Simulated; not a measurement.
Start from `N=C(F)CCl` and change one atom or group to get `N=C(F)[SiH3]`.

PBE0-D4/def2-TZVP geometries, multiplicity 1. Each molecule was computed in one conformer, which needn't be the lowest.

```
                                          property  `N=C(F)CCl`
             LUMO energy (ωB97M-V/def2-TZVPP) / eV         2.16
    zero-point energy (PBE0-D4/def2-TZVP) / kJ/mol        139.6
               HOMO energy (B3LYP/def2-TZVPP) / eV        -8.58
size of the dipole moment (ωB97M-V/def2-TZVPP) / D         2.41
           HOMO–LUMO gap (ωB97M-V/def2-TZVPP) / eV        13.42
                LUMO energy (PBE0/def2-TZVPP) / eV        -0.14
```

**Question.** What does the change do to each property? (Best estimate.)

**Answer.** Computed: 
| property | `N=C(F)[SiH3]` | shift |
| --- | --- | --- |
| LUMO energy (ωB97M-V/def2-TZVPP) / eV | 1.33 | -0.83 |
| zero-point energy (PBE0-D4/def2-TZVP) / kJ/mol | 127.0 | -12.6 |
| HOMO energy (B3LYP/def2-TZVPP) / eV | -8.09 | 0.49 |
| size of the dipole moment (ωB97M-V/def2-TZVPP) / D | 2.99 | 0.58 |
| HOMO–LUMO gap (ωB97M-V/def2-TZVPP) / eV | 11.99 | -1.43 |
| LUMO energy (PBE0/def2-TZVPP) / eV | -0.87 | -0.73 |

With PBE0 the HOMO rises by 0.51 eV and the LUMO falls by 0.73 eV, so the gap narrows by about 1.24 eV. PBE moves the HOMO by 0.38 eV and ωB97M-V by 0.60 eV. Dipoles are sizes alone; their direction can turn.

B3LYP here is the variant with VWN-RPA as its local correlation; programs differ in this.

Positive LUMOs are unbound, so they and the gaps depend on the basis.

Wall-clock times of runs on species here (8 atoms): PBE0-D4/def2-TZVPP single point (2 runs), 2.2 to 3.8 s each; B97M-V/def2-TZVPP single point (2 runs), 6.5 to 13 s each; wB97M-V/def2-TZVPP single point (2 runs), 8.5 to 14 s each; PBE0-D4/def2-TZVP relaxation (2 runs), 19 to 35 s each; PBE0-D4/def2-TZVP vibrational analysis (2 runs), 77 s to 2.4 min each. They ran on 2 threads of Arm Neoverse V1 or Arm Neoverse V2. The hosts were shared with other jobs. The program was a development build.
